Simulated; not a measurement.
The same path of GeH₄O (6 atoms, charge 0, multiplicity 1) was run twice with different band settings. Lost on the way: Ge1–H4. Made: O2–H4.

The calculation used an electronic-structure code, RKS PBE0-D4/def2-mTZVP.

Relaxed end points:

```xyz
6
Properties=species:S:1:pos:R:3
Ge 0.317 -0.018 0.052
O 0.660 -0.113 1.803
H -0.138 -0.174 2.339
H 1.702 0.054 -0.599
H -0.515 1.242 -0.261
H -0.453 -1.273 -0.408
```

```xyz
6
Properties=species:S:1:pos:R:3
Ge 0.036 0.293 -0.788
O 1.058 0.160 1.201
H 0.417 -0.270 1.783
H 1.787 -0.467 1.110
H -1.085 1.114 0.001
H -0.639 -1.110 -0.380
```

Common settings: movable images 7; climbing image yes; optimiser quadratic models (default); start path through a guess of the saddle point; force threshold 0.05 eV/Å; iteration limit 60; end points relaxed.

| run | spring |
| --- | --- |
| 1 | 5.0 eV/Å² |
| 2 | 50.0 eV/Å² |

Q: What does each run give, and how far can it be trusted?

A: Run 1: converged after 11 iterations, highest image 2.621 eV above the first end. Beside the main top the profile has a ripple of under 15 meV (maxima at images 1, 5), which may be a very shallow well or noise. Neighbouring images differ by up to 1.3 eV, so the band resolves the path poorly. A vibrational analysis at the climbing image gives one clearly imaginary mode, 1500i cm⁻¹: a first-order saddle point.
Run 2: converged after 13 iterations, highest image 2.621 eV above the first end. Beside the main top the profile has a ripple of under 15 meV (maxima at images 1, 5), which may be a very shallow well or noise. Neighbouring images differ by up to 1.3 eV, so the band resolves the path poorly. Another band between the same ends (7 images) ends at a top of the same energy, where a vibrational analysis finds 1 clearly imaginary mode.
The orbitals stay closed-shell, which can raise the energy where a bond breaks towards radicals; this wasn't checked here.

Wall times: PBE0-D4/def2-mTZVP relaxation (2 runs, 6 atoms), 13 to 17 s each; PBE0-D4/def2-mTZVP vibrational analysis, 50 s; PBE0-D4/def2-mTZVP path search (2 runs, 6 atoms), 2.3 to 2.8 min each. They ran on one thread of Intel Xeon at 2.6 GHz (Ice Lake). Launch command: `dft run input.yaml --threads 1 --pin off --max-ram 2048MiB --backend cpu --events-out ev --progress --plain --runs-dir out`. The times give a sense of scale, and aren't a controlled comparison. The hosts were shared with other jobs. The program was a development build.
